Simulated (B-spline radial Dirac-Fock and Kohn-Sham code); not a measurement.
# Compton profile of U²²⁺

System: U²²⁺, [Xe] 4f14 5d2.

Input file task.json (cfg lists n, l and occupation; rrms is the nuclear radius in fm):

```json
{"items": [{
  "Z": 92,
  "q": 22,
  "cfg": [[1, 0, 2], [2, 0, 2], [2, 1, 6], [3, 0, 2], [3, 1, 6], [3, 2, 10], [4, 0, 2], [4, 1, 6], [4, 2, 10], [4, 3, 14], [5, 0, 2], [5, 1, 6], [5, 2, 2]],
  "A": 238,
  "rrms": 5.8571,
  "do": ["scatter"],
  "s": [0.0, 0.05, 0.06, 0.08, 0.1, 0.13, 0.16, 0.21, 0.26, 0.33, 0.42, 0.53, 0.68, 0.86, 1.09, 1.37, 1.74, 2.21, 2.8, 3.54, 4.49, 5.69, 7.21],
  "pz": [0, 0.1, 0.14, 0.21, 0.3, 0.44, 0.64, 0.93, 1.3, 1.9, 2.8, 4.1, 5.9, 8.6, 12.0, 18.0, 26.0, 38.0, 55.0, 79.0, 120.0],
  "hv_scatter": [1000, 5000, 8047.8, 10000, 17479.3, 30000, 50000, 100000]
}]}
```

Launch: `python xray_run.py task.json out`

Model: the impulse approximation on relativistic Hartree-Fock (Dirac-Fock) wave functions, averaged over the configuration. Program: a radial B-spline solver. pz is in atomic units of momentum; subshell profiles are per electron, for a selection of subshells; open shells are spread over both j values by their weights.

```tsv
pz	J total	J 2s1/2	J 4s1/2	J 4p1/2	J 5d5/2
0	4.255	0.0267	0.115	0.0720	0.124
0.3	4.242	0.0267	0.114	0.0720	0.124
0.44	4.228	0.0266	0.113	0.0720	0.124
0.64	4.198	0.0266	0.111	0.0720	0.124
0.93	4.133	0.0266	0.108	0.0719	0.124
1.3	4.012	0.0265	0.102	0.0717	0.123
1.9	3.732	0.0264	0.0887	0.0708	0.118
2.8	3.213	0.0260	0.0660	0.0674	0.0930
4.1	2.591	0.0254	0.0367	0.0567	0.0399
5.9	2.054	0.0240	0.0160	0.0351	0.00910
8.6	1.348	0.0214	0.0122	0.0113	0.00695
12	0.7914	0.0175	0.00851	0.00513	0.00218
18	0.3794	0.0106	0.00159	0.00363	0.000553
26	0.1723	0.00436	0.00113	0.000681	0.000382
38	0.06802	0.00105	0.000312	0.000291	8.47e-05
55	0.02497	0.000636	4.13e-05	0.000181	8.90e-06
79	0.009115	0.000518	3.44e-05	5.31e-05	< 1e-6
120	0.002682	0.000209	1.47e-05	8.36e-06	< 1e-6
```

J(0) = 4.255. The 5p3/2 subshell gives the largest part, 14 %.

Mean momentum ⟨p⟩ by subshell (a.u.): 1s1/2 111, 2s1/2 39.6, 2p1/2 51.3, 2p3/2 41.3, 3s1/2 19.6, 3p1/2 23.4, 3p3/2 20.4, 3d3/2 24.5, 3d5/2 23.6, 4s1/2 10.5, 4p1/2 11.9, 4p3/2 10.6, 4d3/2 11.9, 4d5/2 11.6, 4f5/2 12.7, 4f7/2 12.5, 5s1/2 5.64, 5p1/2 6.13, 5p3/2 5.65, 5d3/2 6.03, 5d5/2 5.90.

Values without a named source are computed, but for edge energies of neutral atoms, which are taken from tables.
